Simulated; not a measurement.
The numbers below are computed, except where a source is named.
The mendelevium ion Md40+, 61 electrons, occupied as [Kr] 4d10 4f14 5s1. Level of theory: scalar-relativistic Kohn-Sham, r2SCAN, spin-polarised, spherical densities, finite nucleus; open shells are filled with parallel spins first (spin-orbit coupling, left out, can overturn this in heavy ions); meta-GGA in the generalised Kohn-Sham scheme; Fermi nuclear charge, rms radius 5.89 fm (estimated from 0.836 A^(1/3) + 0.57 fm) (a radial shooting solver on a logarithmic mesh with Libxc functionals).

Normalised radial functions P(r) = r R(r), r in bohr:

r         4f down
0.001227   0.0000
0.001802   0.0000
0.002666   0.0000
0.003914   0.0000
0.005793   0.0001
0.008505   0.0004
0.01259    0.0016
0.01848    0.0061
0.02713    0.0221
0.04015    0.0759
0.05895    0.2262
0.08724    0.5855
0.1281     1.1926
0.1895     1.8334
0.2783     1.9206
0.4086     1.2320
0.6046     0.3864
0.8877     0.0442
1.314      0.0010

4f down: eigenvalue -1914.7 eV, 0 radial nodes, <r> = 0.286 bohr, 90 % of the charge inside 0.434 bohr.

Run time: the calculation behind this needed 3.5 s on one thread (processor not recorded).
